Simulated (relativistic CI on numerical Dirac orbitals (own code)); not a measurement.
Energy levels of Rg LX

Computed by Dirac-Coulomb-Breit CI, separate exchange-only KLI orbitals for each configuration, a model potential for QED, unscaled Slater integrals (own radial code, finite nucleus).

Configurations in the expansion (outside the closed core [Ar] 3d10 4p6 4d10): 4s2 4f6, 4s2 4f5 5s, 4s2 4f4 5s2, 4s 4f7, 4s2 4f5 6s, 4f8, 4f6 5s2. Levels of other configurations are missing.

```
No.  Configuration  Term   J   E (eV)   %  Landé g  Lifetime (s)   jj configuration (%)
 41        4s2 4f6    3G   5  103.593  26    1.087      9.16e-06   4f5/2^4 4f7/2^2 (95)
 42        4s2 4f6    3K   6  105.579  28    0.996      1.59e-05   4f5/2^4 4f7/2^2 (91)
 43        4s2 4f6    3P   1  107.436  37    1.095      1.62e-05   4f5/2^4 4f7/2^2 (89)
 44        4s2 4f6    3F   2  108.847  31    0.982      1.80e-05   4f5/2^4 4f7/2^2 (91)
 45        4s2 4f6    3F   3  112.857  25    1.061      1.47e-05   4f5/2^4 4f7/2^2 (90)
 46        4s2 4f6    3H   4  115.154  38    0.939      1.14e-05   4f5/2^4 4f7/2^2 (82)
 47        4s2 4f6    7F   3  116.182  26    1.215      5.26e-07   4f5/2^3 4f7/2^3 (92)
 48        4s2 4f6    7F   1  116.574  38    1.090      3.96e-07   4f5/2^3 4f7/2^3 (93)
 49        4s2 4f6    7F   6  116.645  29    1.114      6.77e-07   4f5/2^3 4f7/2^3 (90)
 50        4s2 4f6    7F   4  118.768  35    1.164      7.49e-07   4f5/2^3 4f7/2^3 (85)
 51        4s2 4f6    3H   6  119.175  36    1.148      8.60e-06   4f5/2^4 4f7/2^2 (89)
 52        4s2 4f6    7F   5  119.601  36    1.143      7.99e-07   4f5/2^3 4f7/2^3 (87)
 53        4s2 4f6    3O  10  120.670  40    1.044      1.64e-06   4f5/2^3 4f7/2^3 (99)
 54        4s2 4f6    5L   7  120.818  35    1.076      1.02e-06   4f5/2^3 4f7/2^3 (96)
 55        4s2 4f6    3F   2  120.869  34    0.990      5.04e-06   4f5/2^4 4f7/2^2 (78)
 56        4s2 4f6    5G   2  121.542  24    1.039      6.49e-07   4f5/2^3 4f7/2^3 (89)
 57        4s2 4f6    5L   8  121.911  47    1.039      1.20e-06   4f5/2^3 4f7/2^3 (96)
 58        4s2 4f6    3F   4  122.266  35    1.132      1.06e-05   4f5/2^4 4f7/2^2 (89)
 59        4s2 4f6    5L   9  122.399  46    1.050      2.13e-06   4f5/2^3 4f7/2^3 (96)
 60        4s2 4f6    3O  11  123.686  62    1.029      3.82e-06  4f5/2^3 4f7/2^3 (100)
 61        4s2 4f6    5D   3  123.925  31    1.016      8.79e-07   4f5/2^3 4f7/2^3 (95)
 62        4s2 4f6    1Q  12  124.304  51    1.030      1.43e-01  4f5/2^3 4f7/2^3 (100)
 63        4s2 4f6    5H   6  125.035  29    1.045      1.17e-06   4f5/2^3 4f7/2^3 (96)
 64        4s2 4f6    3I   5  125.189  25    1.045      8.19e-07   4f5/2^3 4f7/2^3 (96)
 65        4s2 4f6    5I   4  125.222  29    1.001      9.65e-07   4f5/2^3 4f7/2^3 (95)
 66        4s2 4f6    5H   5  125.699  27    1.092      1.04e-06   4f5/2^3 4f7/2^3 (98)
 67        4s2 4f6    3P   0  126.157  34               7.70e-07   4f5/2^3 4f7/2^3 (81)
 68        4s2 4f6    3M   8  126.195  33    1.053      1.80e-06   4f5/2^3 4f7/2^3 (96)
 69        4s2 4f6    3K   7  126.789  43    1.056      1.77e-06   4f5/2^3 4f7/2^3 (99)
 70        4s2 4f6    3N   9  126.849  32    1.048      1.34e-06   4f5/2^3 4f7/2^3 (99)
```

Energies count from the lowest computed level; lifetimes are radiative, by E1, M1, E2, M2 decay to levels of this space only. Filled j subshells are mostly left out of the jj labels.

The mean weight of the leading LS term, summed over parents, in these 30 levels is 35 %, and that of the leading jj configuration (from the same eigenvectors) 92 %, so jj coupling describes them better and the LS labels are nominal.

At this charge energies of transitions that change n are usually good to better than 1 %, and those within a shell (Δn = 0) to a few per cent.

LS names give the leading component of a level, which can be under half, so a name can repeat, a term be missing and a line seem to break the LS rules.

Cost: the run behind this took 1.7 s (wall time) on one thread (processor not recorded).
